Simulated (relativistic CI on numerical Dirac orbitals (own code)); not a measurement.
**Sensitivity of the levels of Pa33+ to α and to the nuclear radius**

Computed by Dirac-Coulomb-Breit CI, separate exchange-only KLI orbitals for each configuration, derivatives by finite differences, unscaled Slater integrals, QED left out (own radial code, finite nucleus).

Configuration list (outside the closed core [Ar] 3d10 4s2): 4p⁶4d¹⁰4f¹², 4p⁶4d¹⁰4f¹¹5s, 4p⁶4d⁹4f¹³, 4p⁶4d¹⁰4f¹⁰5s², 4p⁶4d¹⁰4f¹¹5p, 4p⁶4d⁸4f¹⁴, 4p⁵4d¹⁰4f¹³, 4p⁶4d¹⁰4f¹¹5d. Levels of other configurations are missing.

With x = (α/α₀)² − 1 an excitation energy changes as ω = ω₀ + qx; K = 2q/ω₀ is the relative enhancement. Terms are leading LS components, so labels can repeat. The field-shift factor is F = δν/δ⟨r²⟩ for the transition from the lowest level.

Lowest level 4p⁶4d¹⁰4f¹² ³H6.

```tsv
Level	ω₀ (cm⁻¹)	q (cm⁻¹)	K	F (GHz/fm²)
4p⁶4d¹⁰4f¹² ³F4	12373	-1822	-0.295	0.108
4p⁶4d¹⁰4f¹² ¹D2	55135	3728	0.135	1.53
4p⁶4d¹⁰4f¹² ³H5	82006	78900	1.92	8.56
4p⁶4d¹⁰4f¹² ³F4	96124	79820	1.66	8.95
4p⁶4d¹⁰4f¹² ³F3	100269	79790	1.59	9.02
4p⁶4d¹⁰4f¹² ³P0	124012	11320	0.183	3.87
4p⁶4d¹⁰4f¹² ³P2	139739	81170	1.16	10
4p⁶4d¹⁰4f¹² ¹I6	154425	73880	0.957	9.81
4p⁶4d¹⁰4f¹² ³P1	167623	80460	0.96	10.6
4p⁶4d¹⁰4f¹² ³H4	175691	159300	1.81	17.5
4p⁶4d¹⁰4f¹² ¹D2	217653	153800	1.41	18
4p⁶4d¹⁰4f¹² ¹S0	315568	148200	0.939	20.1
4p⁶4d¹⁰4f¹¹5s ⁵I°8	1391503	-1.314e+06	-1.89	3560
```

At this charge energies of transitions that change n are usually good to better than 1 %, and those within a shell (Δn = 0) to a few per cent. Terms inside the open d or f shell come out 10 to 20 % too wide with unscaled integrals.
